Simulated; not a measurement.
The numbers below are computed, except where a source is named.
Excited configurations of Ra III: one electron is placed in a higher orbital outside [Hg] 6p5. The ground configuration is [Rn]. Code: a radial shooting solver on a logarithmic mesh with Libxc functionals. Model: Dirac Kohn-Sham, PBE, spin-unpolarised, spherical densities, finite nucleus; open shells are shared between the two j in proportion to 2j + 1; Fermi nuclear charge, rms radius 5.7211 fm. Excitation = E - E(ground); binding = E(ion) - E, where the ion is the core of charge +3; n* = 3/sqrt(2 binding) in atomic units, and the quantum defect is n - n*. Eigenvalue and <r> are those of j = l + 1/2.

outer orbital,excitation (eV),binding (eV),n*,quantum defect,eigenvalue (eV),<r> (bohr)
5f,20.888,13.288,3.036,1.964,-8.510,2.383
6d,17.770,16.406,2.732,3.268,-12.666,3.127
6f,26.899,7.277,4.102,1.898,-5.853,6.580
7s,17.224,16.952,2.688,4.312,-14.197,3.818
7p,21.337,12.838,3.088,3.912,-10.376,4.842
7d,25.727,8.449,3.807,3.193,-7.027,6.637
7f,29.305,4.870,5.014,1.986,-4.046,10.96

The Delta-SCF ionisation energy is 34.175 eV (NIST Atomic Spectra Database: 31 eV, theoretical). Self-interaction in the functional shifts the binding energies and quantum defects, so they are the method's values and not measured ones. Spin polarisation and multiplet splitting are left out, so open shells lie too high by an amount that depends on their filling. Sharing an open shell by 2j + 1 raises it above the true ground level by a part of the spin-orbit splitting, which enters the differences from NIST.

Beside tabulated values, note that spin-unpolarised runs miss the spin-polarisation part of the exchange energy of open shells.

Time and hardware: 9 timed runs behind this took 0.17 to 0.23 s of wall time each (median 0.19 s), on one thread (processor not recorded).
